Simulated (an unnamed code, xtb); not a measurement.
## Ranking isomers of C2HSeSi

3 gas-phase structures of C2HSeSi, found in a search over its isomers (lower ones may exist). Each was relaxed with GFN2-xTB:

A. `[SiH]=C=C=[Se]`, a doublet
B. `C#C[Si]=[Se]`, a doublet
C. a doublet given by its coordinates

C (Å):

```xyz
5

C     0.0164   -2.0602   -1.9367
C    -0.2446   -0.8271   -2.3051
Se   -0.7221    0.8186   -2.3411
Si   -0.4975   -2.0458   -0.1440
H     0.4250   -2.8386   -2.5607
```

Close contacts (Å): C1–C2 1.31, C1–Si4 1.86, C2–Se3 1.71, C1–H5 1.08.

**Question.** Which do you expect lowest at r2SCAN-D4/def2-SVP, and how would the others follow?

**Answer.** Calculated order at r2SCAN-D4/def2-SVP: B (0.0), C (19.3), A (24.3) kcal/mol.

Energies above the lowest of each column, in kcal/mol:

```tsv
structure	GFN2-xTB	HF/STO-3G	r2SCAN-D4/def2-SVP
B	0.0	0.0	0.0
C	28.9	26.5	19.3
A	25.2	18.0	24.3
```

Every level run on B puts it lowest or level with the lowest. Some further structures that were screened fall inside this span and aren't listed. Frequencies (PBE0-D3(BJ)/def2-SVP) were run for B alone. Open shells are spin-unrestricted, some with notable spin contamination.

Programs: unnamed code, xtb 6.7.1.

Wall time of the runs with 5 atoms in the input: unnamed code (11 runs), 3.6 s to 1.7 min each. They ran on one thread of Arm Neoverse V1. The times give a sense of scale. The hosts were shared, so the times are rough. The unnamed code was a development build.
